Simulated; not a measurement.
Reactions of CH₈BNSi (`CB(N)[SiH3]`).

Program: an electronic-structure code. Geometries: PBE0-D4/def2-TZVP. ΔE: electronic, gas phase. CCSD(T)/CBS adds triple-zeta CCSD(T) − MP2 to the extrapolated MP2 energy (def2 sets, frozen cores). This one scheme is used for every species. Functionals use def2-TZVPP. B3LYP here is the variant with VWN-RPA as its local correlation; programs differ in this. One conformer a species, not always the lowest.

| reaction | B3LYP-D4 (eV) | CCSD/CBS(def2) (eV) | PBE0-D4 (eV) | B2PLYP (eV) | CCSD(T)/CBS(def2) (eV) |
| --- | --- | --- | --- | --- | --- |
| `CB(N)[SiH3]` + `BC` → `BCB(N)[SiH3]` + CH₄ | -0.18 | -0.16 | -0.20 | -0.16 | -0.20 |
| `CB(N)[SiH3]` + `C#CN` → `C#CN[SiH3]` + `CBN` | -0.69 | -0.73 | -0.57 | -0.74 | -0.70 |
| `CB(N)[SiH3]` + `CC([SiH3])=C=N` → `CB(N)[SiH2][SiH3]` + `CC=C=N` | 0.10 | 0.10 | 0.01 | 0.14 | 0.11 |
| `CB(N)[SiH3]` + `N[SiH3]` → `[SiH3]N[SiH3]` + `CBN` | -0.73 | -0.77 | -0.63 | -0.77 | -0.75 |

Largest T1 diagnostic: 0.014, for `CC([SiH3])=C=N`.

Wall-clock times of runs on species here: PBE0-D4/def2-TZVP vibrational analysis (11 runs), 1.7 s to 3.9 min each. They ran on 2 to 4 threads of various AMD EPYC, Arm Neoverse and Intel Xeon processors (where recorded). Some shared hosts; development build.
